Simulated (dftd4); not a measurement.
Input for dftd4:
```
$ dftd4 mol.xyz --func blyp --charge 0 --json dftd4.json --noedisp --property

# file mol.xyz
7

C      0.01173100    -0.72708757    -0.79850692
S      0.00262325    -0.01384904     0.85337863
C     -0.01656607     0.75261357    -0.77440663
H     -0.88881533    -1.25980956    -1.07214441
H      0.93050588    -1.22493589    -1.07717098
H      0.88233454     1.29402388    -1.03614401
H     -0.93698668     1.25915021    -1.03111744
```

Q: What does this run give for the dispersion energy, partial charges in atom order?

A: 
* **dispersion energy**: -5.91 kcal/mol
* **partial charges in atom order**: C1 -0.14, S2 -0.14, C3 -0.14, H4 0.11, H5 0.11, H6 0.11, H7 0.11
